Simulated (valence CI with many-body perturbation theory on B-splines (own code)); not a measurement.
# Which ion has this spectrum?

A relativistic CI+MBPT calculation for an atom or ion with 65 electrons gives these levels (cm⁻¹):

```tsv
J	Parity	E	g
3/2	odd	0	1.34
3/2	even	1234177	0.79
3/2	odd	1535689	1.46
5/2	even	1551883	1.20
5/2	odd	1569069	1.20
1/2	odd	1614629	0.66
5/2	even	2351057	1.47
1/2	even	2449280	2.04
3/2	even	2456598	1.19
```

The energies are calculated, and their last digits are not significant.

(1) Which is it?
A. Mt44+
B. Ds45+
C. Bh42+
D. Rf39+

Answers

(1) C. Bh42+, ground level (5s^2 5p1/2^2 5p3/2) J=3/2.

The run behind this took 1.9 min on one thread of Arm Neoverse V2. The host was shared, so the time is rough.
